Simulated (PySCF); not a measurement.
Al(Me)(PH2)2 (CH7AlP2), SMILES [CH3][Al]([PH2])[PH2].

Geometry optimised at PBE-D3(BJ)/def2-SVP. The values are those of a single conformer.

These are PBE-D3(BJ)/def2-SVP (PySCF 2.14.0) values and carry that method's errors.

Frequencies are harmonic and unscaled.

A small imaginary wavenumber (i) marks a very flat motion, where grid noise or a shallow saddle decides the sign.

| mode | ν (cm⁻¹) | IR (km/mol) | moving atoms (share of kinetic energy) |
|---|---|---|---|
| 1 | 14i | 0.0 | H 98 % |
| 2 | 91 | 7.2 | P 61 %, Al 17 %, H 15 % |
| 3 | 100 | 3.7 | H 86 %, P 9 % |
| 4 | 132 | 1.2 | H 86 % |
| 5 | 133 | 1.7 | H 41 %, C 34 %, P 20 % |
| 6 | 140 | 8.5 | Al 54 %, H 28 %, C 9 %, P 8 % |
| 7 | 319 | 4.0 | P 65 %, C 13 %, Al 12 %, H 10 % |
| 8 | 438 | 0.9 | H 94 % |
| 9 | 443 | 47.9 | Al 54 %, P 35 %, H 10 % |
| 10 | 491 | 4.8 | H 89 % |
| 11 | 534 | 1.1 | H 95 % |
| 12 | 587 | 17.9 | H 66 %, C 24 % |
| 13 | 622 | 16.0 | H 74 %, C 15 %, Al 9 % |
| 14 | 663 | 48.5 | H 41 %, Al 36 %, C 21 % |
| 15 | 689 | 102.4 | H 71 %, C 17 %, Al 11 % |
| 16 | 1038 | 17.3 | H 97 % |
| 17 | 1050 | 20.6 | H 97 % |
| 18 | 1157 | 15.5 | H 80 %, C 20 % |
| 19 | 1370 | 0.5 | H 96 % |
| 20 | 1373 | 4.5 | H 95 % |
| 21 | 2311 | 15.9 | H 97 % |
| 22 | 2312 | 42.6 | H 97 % |
| 23 | 2332 | 16.2 | H 97 % |
| 24 | 2335 | 66.0 | H 97 % |
| 25 | 2961 | 2.0 | H 97 % |
| 26 | 3052 | 2.9 | H 91 %, C 9 % |
| 27 | 3072 | 2.5 | H 91 %, C 9 % |
